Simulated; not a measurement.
Species: the neptunium ion Np85+. Configuration: [He] 2s2 2p4 (the NIST ground configuration).

All-electron calculation, scalar-relativistic Kohn-Sham, BLYP, spin-polarised, spherical densities, finite nucleus; open shells are filled with parallel spins first (spin-orbit coupling, left out, can overturn this in heavy ions); Fermi nuclear charge, rms radius 5.7436 fm. Program: a radial shooting solver on a logarithmic mesh with Libxc functionals.

Energy parts (hartree):
| part | energy |
|---|---|
| total | -16557.6369 |
| kinetic | 21050.9575 |
| electron-nucleus | -38196.0853 |
| Hartree | 742.6883 |
| exchange-correlation | -155.1974 |

Orbitals (lengths in bohr, moments of r in powers of bohr; <r^-3> diverges for s and p1/2; r(max) is where P^2 peaks; r(90%) holds 90 % of the orbital's charge):
orbital  occ.  eigenvalue (hartree)    r(max)  <r^-3>  r(90%)
1s up       1             -4740.700  0.007967       -  0.0249
1s down     1             -4739.135  0.007965       -  0.0249
2s up       1             -1156.181   0.04693       -  0.0861
2s down     1             -1153.525   0.04695       -  0.0862
2p up       3             -1018.065   0.03994   52650  0.0834
2p down     1             -1015.075   0.03998   52560  0.0835
3s up       0             -482.4841    0.1263       -   0.195
3s down     0             -481.7400    0.1265       -   0.196
3p up       0             -442.4116    0.1266   15770   0.200
3p down     0             -441.6553    0.1269   15690   0.200

The highest occupied level is 2p down at -27622 eV. Spin moment in Bohr magnetons: 2. The density falls to 0.001 e/bohr^3 at r = 0.25 bohr.

Run time: the run behind this took 0.1 s (wall time) on one thread (processor not recorded).
